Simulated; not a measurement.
A set of 12 reactions (redistribution), with CCSD(T)/CBS values in kJ/mol:

```csv
reaction,ΔE
`O[SiH2][TeH]` + `N=C([SiH3])S` → `N=C([SiH3])[TeH]` + `O[SiH2]S`,-9.5
`NB[SiH2]O` + `C=[CH][AlH][CH3]` → `C=C[SiH2]BN` + `[CH3][AlH][OH]`,-57.8
`OB(O)S` + `CB(O)[SiH2][SiH3]` → `OB(S)[SiH2][SiH3]` + `CB(O)O`,-12.0
`[CH3][SbH][NH2]` + `F[SiH](F)/C=C\[SiH3]` → `[CH3][Sb]([NH2])[SiH3]` + `C=C[SiH](F)F`,-41.6
`[F][SnH2][CH2]Cl` + `FC[SiH](F)S` → `[F][SnH2][SH]` + `FC[SiH](F)CCl`,-17.1
`Cl[SiH]1CO1` + `[CH3][Al]([Cl])[O][SiH3]` → `[SiH3]O[Si]1(Cl)CO1` + `[CH3][AlH][Cl]`,43.7
`C[N](C)[Ge][Cl]` + `N[SiH](F)Br` → `[Cl][Ge][Br]` + `CN(C)[SiH](N)F`,-10.9
`[Cl][SnH2][GeH3]` + `CO[SiH](O)F` → `O[SiH](F)[O][GeH3]` + `[CH3][SnH2][Cl]`,-82.3
`CC[SiH2]S` + `[CH3][SnH2][SiH2]O` → `[CH3][SnH2][SiH2]S` + `CC[SiH2]O`,-11.9
`B[TeH]` + `COB([SiH3])Cl` → `ClB[TeH]` + `COB[SiH3]`,18.4
`CC[Se][SiH3]` + `C[NH][GeH2][CH3]` → `C[NH][GeH2][SiH3]` + `CC[Se]C`,81.2
`[OH][SnH2][SiH2]Cl` + `BN[SiH3]` → `B[SiH2]Cl` + `[OH][SnH2][NH][SiH3]`,158.9
```

Program: an electronic-structure code. Geometries: PBE0-D4/def2-TZVP. ΔE: electronic, gas phase. CBS: MP2 limit from def2 TZ/QZ plus the TZ coupled-cluster correction, frozen cores. This one scheme is used for every species. Functionals use def2-TZVPP. B3LYP here is the variant with VWN-RPA as its local correlation; programs differ in this. Elements past krypton have def2 core potentials. For Br, Ge, Sb, Se, Sn, Te outer-core shells are correlated without core-valence functions, which leaves a few kJ/mol of doubt a bond. Scalar relativity is left out up to krypton. Each species was taken in one conformer, which may not be the lowest.

Question: Give the mean, mean absolute and largest difference (level minus CCSD(T)/CBS, kJ/mol) for: PBE-D4, PBE0-D4, B3LYP-D4, ωB97X-V, ωB97M-V, B2PLYP, PBE, B3LYP, MP2/def2-TZVPP, SCS-MP2/def2-TZVPP, CCSD/def2-TZVPP, CCSD(T)/def2-TZVPP, MP2/def2-QZVPP, SCS-MP2/def2-QZVPP. (Estimate.)

Answer: The calculation gave: 
```csv
level,mean,mean absolute,largest
PBE-D4,1.5,6.2,19.6
PBE0-D4,1.3,4.9,15.1
B3LYP-D4,0.3,4.5,-13.4
ωB97X-V,0.5,2.9,-6.2
ωB97M-V,0.9,3.4,-9.2
B2PLYP,0.5,2.7,7.2
PBE,1.9,7.1,20.7
B3LYP,0.9,5.9,-15.0
MP2/def2-TZVPP,0.4,3.0,-11.5
SCS-MP2/def2-TZVPP,-0.2,2.5,-10.9
CCSD/def2-TZVPP,-0.3,1.9,5.5
CCSD(T)/def2-TZVPP,-0.2,1.4,4.6
MP2/def2-QZVPP,0.4,2.7,-9.4
SCS-MP2/def2-QZVPP,-0.3,2.2,-9.6
```

The largest T1 diagnostic in the set is 0.015, for `B[TeH]` (customary mark 0.02).

CCSD(T)/CBS is a level of theory with its own doubt, and the functionals carry their triple-zeta basis error, so these figures describe this set and don't rank the functionals.

Wall-clock times of runs on species here (3 to 15 atoms): PBE-D4/def2-TZVPP single point (48 runs), 1 to 8.5 s each on 2 to 4 threads, plus one NVIDIA H100 GPU for 2 of the runs; wB97X-V/def2-TZVPP single point (48 runs), 2.7 to 22 s each on 2 to 4 threads, plus one NVIDIA H100 GPU for 2 of the runs; MP2/def2-QZVPP single point (44 runs), 3.5 to 67 s each on 2 to 4 threads, plus one NVIDIA H100 GPU for 2 of the runs; PBE0-D4/def2-TZVP vibrational analysis (34 runs), 26 s to 8.3 min each on 2 to 4 threads. They ran on various AMD EPYC, Arm Neoverse and Intel Xeon processors (where recorded). Some hosts and some GPUs were shared with other jobs. The program was a development build.
